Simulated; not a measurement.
`[F][GeH]([F])[SiH3]` + `CO[AsH2]` → `C[O][GeH]([F])[F]` + `[SiH3][AsH2]`  (redistribution)

Computed with an electronic-structure code on PBE0-D4/def2-TZVP structures; ΔE is electronic, products minus reactants. CCSD(T)/CBS is the MP2 limit (def2-TZVPP, def2-QZVPP) plus CCSD(T) − MP2 in def2-TZVPP, frozen cores. DFT in def2-TZVPP. For As, Ge outer-core shells are correlated without core-valence functions, which leaves a few kJ/mol of doubt a bond. Scalar relativity is left out up to krypton. One conformer a species, not always the lowest.

```json
{"level": "BHLYP-D4", "ΔE (kJ/mol)": "-88.1", "difference from CCSD(T)/CBS": "4.2"}
{"level": "ωB97M-V", "ΔE (kJ/mol)": "-86.2", "difference from CCSD(T)/CBS": "6.1"}
{"level": "PBE", "ΔE (kJ/mol)": "-75.3", "difference from CCSD(T)/CBS": "17.0"}
{"level": "revPBE", "ΔE (kJ/mol)": "-74.2", "difference from CCSD(T)/CBS": "18.1"}
{"level": "r2SCAN0", "ΔE (kJ/mol)": "-94.9", "difference from CCSD(T)/CBS": "-2.6"}
{"level": "BHLYP", "ΔE (kJ/mol)": "-87.5", "difference from CCSD(T)/CBS": "4.8"}
{"level": "HF/def2-TZVPP", "ΔE (kJ/mol)": "-97.1", "difference from CCSD(T)/CBS": "-4.8"}
{"level": "SCS-MP2/def2-QZVPP", "ΔE (kJ/mol)": "-94.1", "difference from CCSD(T)/CBS": "-1.8"}
{"level": "HF/CBS(def2)", "ΔE (kJ/mol)": "-95.9", "difference from CCSD(T)/CBS": "-3.6"}
{"level": "MP2/CBS(def2)", "ΔE (kJ/mol)": "-98.7", "difference from CCSD(T)/CBS": "-6.4"}
{"level": "CCSD(T)/CBS", "ΔE (kJ/mol)": "-92.3", "difference from CCSD(T)/CBS": "0"}
```

Largest T1 diagnostic among the species: 0.013.

From r2SCAN to r2SCAN0 (25 % exact exchange), in def2-TZVPP and without D4, ΔE moves by −6.0 kJ/mol. At CCSD(T), def2-SVP lies −13.2 kJ/mol from the extrapolated value and def2-TZVPP −1.8 kJ/mol. Leaving LDA and LC-ωPBE aside and taking each functional with its dispersion term where it has one, the values, not all of them listed here, spread over 25.2 kJ/mol, from PBE-QIDH to BLYP-D4. LDA lies −5.8 kJ/mol from PBE without D4.

CCSD(T)/CBS has its own doubt, a few kJ/mol and more with outer-core shells, so smaller differences from it don't rank the levels.

Wall times of runs on species here (7 to 9 atoms): BLYP-D4/def2-TZVPP single point (4 runs), 0.95 to 3 s each; PBE0-D4/def2-TZVPP single point (4 runs), 1.2 to 4.4 s each; CCSD(T)/def2-SVP single point (4 runs), 0.9 to 14 s each; wB97M-V/def2-TZVPP single point (4 runs), 4.8 to 17 s each; PBE0-D4/def2-TZVP relaxation (4 runs), 5.5 to 52 s each; PBE0-D4/def2-TZVP vibrational analysis (4 runs), 34 s to 3.4 min each. They ran on 2 to 4 threads of Arm Neoverse N1 or Arm Neoverse V1 (where recorded). Some hosts were shared, and the program was a development build.
